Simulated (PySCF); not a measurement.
Dichloromethylborane, CH3BCl2.
Cartesian coordinates in Å at the PBE0-D3(BJ)/def2-TZVP level; atoms count from 1:
```xyz
7
CH3BCl2 angstrom
C     -0.5491   -0.0979    0.1216
B      0.9997   -0.0562    0.0319
Cl     1.8875    1.4483   -0.0536
Cl     1.9252   -1.5437    0.0087
H     -1.0061    0.8901    0.1538
H     -0.8553   -0.6650    1.0064
H     -0.9505   -0.6474   -0.7366
```

Level: wB97X-D/pcSseg-2 in PySCF, non-relativistic, on one gas-phase PBE0-D3(BJ)/def2-TZVP geometry that isn't relaxed in the solvent. The solvent is an IEF-PCM continuum (Bondi radii, 1.10 Å for H, scaled by 1.2). The model holds no explicit solvent molecules, cavitation or dispersion.

Gas phase at wB97X-D/pcSseg-2: HOMO -10.87 eV, LUMO 0.60 eV, dipole 1.55 D.

What does the continuum do to the energy, the frontier levels and the dipole at wB97X-D/pcSseg-2 in chloroform?

```json
{"solvent": "chloroform", "ε": "4.711", "E(solvent) − E(gas) (kJ/mol)": "-4.94", "polarisation term (kJ/mol)": "-5.44", "distortion of the solute (kJ/mol)": "0.50", "HOMO (eV)": "-10.89", "LUMO (eV)": "0.71", "dipole (D)": "1.86"}
```

Polarisation term: ½ Σ q·V over the induced surface charges. Distortion: the rise of the solute's own energy as its density leaves the gas-phase optimum.

Which radius a makes the point-dipole formula ΔE = −[(ε − 1)/(2ε + 1)]·μ²/a³ give the value in chloroform, with the gas-phase dipole?

μ = 0.610 au and |ΔE| = 0.00188 Eh give a = 2.18 Å; the farthest nucleus lies 2.29 Å from the centroid of the nuclei, so such a sphere wouldn't even hold the nuclei. The formula assumes a rigid point dipole at the centre of a sphere.

Give the dipole vector in the frame of the coordinates (D, pointing from negative to positive charge), gas and chloroform.

Gas (-1.55, -0.06, 0.09), solvent (-1.85, -0.08, 0.10). Its length changes by +20 % and its direction by less than 1°.

Hardware: an Arm Neoverse N1 with one thread, on a shared host. Cost: 28 s, 0.83 GiB resident at most. This is the whole shielding run at wB97X-D/pcSseg-2 in chloroform, SCF included.

Note: wB97X-D ran without an empirical dispersion term, which enters the total energy and its gradient alone.
